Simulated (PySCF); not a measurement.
In(NH2Me)Cl3, CH5Cl3InN.
Bonds: In1–N2, In1–Cl9, In1–Cl10, In1–Cl11, N2–C3. Hydrogens: H4, H5 on N2; H6, H7, H8 on C3.

Computed by this run: PBE0-D3(BJ)/def2-SVP geometry optimisation, gas phase, def2 core potentials past Kr in PySCF 2.14.0; density fitting, grid level 1; the optimiser is geomeTRIC in internal coordinates, started from a GFN2-xTB structure with every atom displaced at random (about 0.03 Å).

Step 0: E = -45326.4497 eV
```
atom  x, y, z in Å  |  force x, y, z in eV/Å
In1    -0.1211   -0.4528   -1.7508   -1.926   1.074   0.685
N2     -0.2783   -0.4442    0.6192    1.658  -0.775  -0.558
C3      0.3272    0.7036    1.2438    3.348  -0.219   0.783
H4      0.2756   -1.2933    0.9120   -1.323   0.847  -0.276
H5     -1.2511   -0.4984    0.8590   -0.697  -0.562   0.247
H6      0.3190    0.6711    2.3552   -0.261  -0.031  -0.288
H7      1.4619    0.7357    0.9667   -1.808  -0.141   0.309
H8     -0.0478    1.6456    0.9166   -0.870   0.875  -0.538
Cl9     2.0972   -0.3389   -1.9855    1.915   0.065  -0.193
Cl10   -1.3574    1.5739   -2.0791    0.282  -0.463   0.040
Cl11   -1.3271   -2.3878   -2.0261   -0.318  -0.672  -0.212
```

Step 1: E = -45326.8096 eV
```
atom  x, y, z in Å  |  force x, y, z in eV/Å
In1    -0.1392   -0.4338   -1.7010   -0.182   0.046   0.229
N2     -0.2586   -0.4505    0.6193    0.183   0.116  -0.405
C3      0.3689    0.7136    1.2334    0.330   0.362   0.190
H4      0.2223   -1.3025    0.8970   -0.133  -0.218   0.163
H5     -1.2433   -0.5328    0.8726   -0.001  -0.109   0.042
H6      0.3385    0.7004    2.3358   -0.181  -0.040  -0.050
H7      1.4282    0.7565    0.9425   -0.027  -0.093  -0.118
H8     -0.0981    1.6356    0.8592   -0.124  -0.080   0.024
Cl9     2.1899   -0.3367   -1.9716    0.001  -0.036   0.025
Cl10   -1.3359    1.5656   -1.9988   -0.002   0.023  -0.071
Cl11   -1.3746   -2.4008   -2.0575    0.137   0.031  -0.028
```

Step 2: E = -45326.8306 eV
```
atom  x, y, z in Å  |  force x, y, z in eV/Å
In1    -0.1499   -0.4207   -1.6762   -0.074   0.058   0.043
N2     -0.2499   -0.4512    0.6152    0.055  -0.058  -0.193
C3      0.3841    0.7176    1.2255   -0.041   0.142   0.080
H4      0.2079   -1.3158    0.9025   -0.029  -0.070   0.097
H5     -1.2339   -0.5356    0.8756    0.008   0.001   0.015
H6      0.3333    0.6990    2.3250   -0.035   0.007  -0.008
H7      1.4359    0.7502    0.9175    0.061  -0.004  -0.050
H8     -0.1086    1.6256    0.8475    0.005  -0.045   0.033
Cl9     2.1850   -0.3376   -1.9420   -0.033  -0.019   0.017
Cl10   -1.3449    1.5767   -2.0023    0.020  -0.008  -0.027
Cl11   -1.3609   -2.3937   -2.0572    0.065  -0.004  -0.008
```

Problem. Estimate the geometry and energy of step 3. (The exact step hangs on the optimiser's Hessian estimate; all steps are aligned on step 2, rigid shifts and turns removed.)

Solution. E = -45326.8343 eV, largest force 0.065 eV/Å
```
atom  x, y, z in Å  |  force x, y, z in eV/Å
In1    -0.1592   -0.4138   -1.6691   -0.025   0.028  -0.017
N2     -0.2458   -0.4542    0.6130    0.026  -0.056  -0.021
C3      0.3897    0.7188    1.2244   -0.031  -0.010  -0.013
H4      0.2006   -1.3233    0.9120    0.001   0.023   0.031
H5     -1.2293   -0.5346    0.8779    0.000   0.028  -0.003
H6      0.3333    0.6995    2.3229    0.013   0.001   0.004
H7      1.4414    0.7500    0.9081   -0.012   0.017   0.008
H8     -0.1101    1.6221    0.8480    0.011  -0.002   0.001
Cl9     2.1760   -0.3384   -1.9312   -0.007  -0.008   0.005
Cl10   -1.3479    1.5822   -2.0120    0.011   0.002   0.004
Cl11   -1.3506   -2.3938   -2.0631    0.013  -0.022   0.001
```

The energy changes by -0.0037 eV. The first-order estimate −F·Δx gives -0.0062 eV and the mean of the old and new forces, exact on a quadratic surface, -0.0034 eV. The step makes an angle of 57° with the force vector and moves no atom by more than 0.014 Å.

The cost below is that of the whole optimisation. The run took 70 s on an Arm Neoverse V1 with one thread, no GPU (shared host), and the process peaked at 0.50 GiB of memory.
